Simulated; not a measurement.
Input (r2SCANh/def2-TZVPD):

Input:
```yaml
crystal:
  periodic: [false, false, false]
  atoms:
    - {symbol: B, position_ang: [0.11956204, 0.20438511, 0.05739984]}
    - {symbol: H, position_ang: [-1.03969664, -0.32502172, 0.16632257]}
    - {symbol: H, position_ang: [-0.18756538, -0.93286924, 0.55573881]}
    - {symbol: H, position_ang: [0.62945182, 0.23596541, -1.00906060]}
basis:
  gaussian:
    orbitals: def2-TZVPD
hamiltonian:
  xc: {name: r2SCANh}
magnetization: {spin_polarized: true, initial_magnetization: 2}
output: {forces: true}
```

Output:

```
WARN dft: RAYON_NUM_THREADS=1 ignored (pool sized by the plan → 1); use --threads N
Functional definition: r2SCANh
integrals: 0.01 GiB planned
318 factors; their error is unknown
mean field: 0.15 GiB planned
mean field evaluation 1: about -719.0347 eV, gradient 1.2e1 eV
mean field evaluation 2: about -719.6329 eV, gradient 7.8e0 eV
mean field evaluation 4: about -720.0593 eV, gradient 2.2e-1 eV
mean field evaluation 8: about -720.0535 eV, gradient 3.2e-3 eV
mean field -720.05346941 eV, -26.4614769309 hartree, gradient 6.4e-5 eV, S^2 2.005578; 0 other end points of the search recorded, 0 dependent functions left out
the calculation of the forces begins
reference -720.05348184 eV, -26.4614773878 hartree; 5, 3 occupied and 59, 61 virtual orbitals, 318 factors
Total energy: -720.05348184 eV, -26.4614773878 hartree
Atom 0 at     0.119562     0.204385     0.057400 Å, force     0.029015     0.096876     0.087725 eV/Å
Atom 1 at    -1.039697    -0.325022     0.166323 Å, force     0.101419    -0.110511     0.036564 eV/Å
Atom 2 at    -0.187565    -0.932869     0.555739 Å, force    -0.127913     0.053078    -0.068239 eV/Å
Atom 3 at     0.629452     0.235965    -1.009061 Å, force    -0.002521    -0.039443    -0.056050 eV/Å
Dipole moment:    -0.185274    -0.238637     0.032928 e Å
```
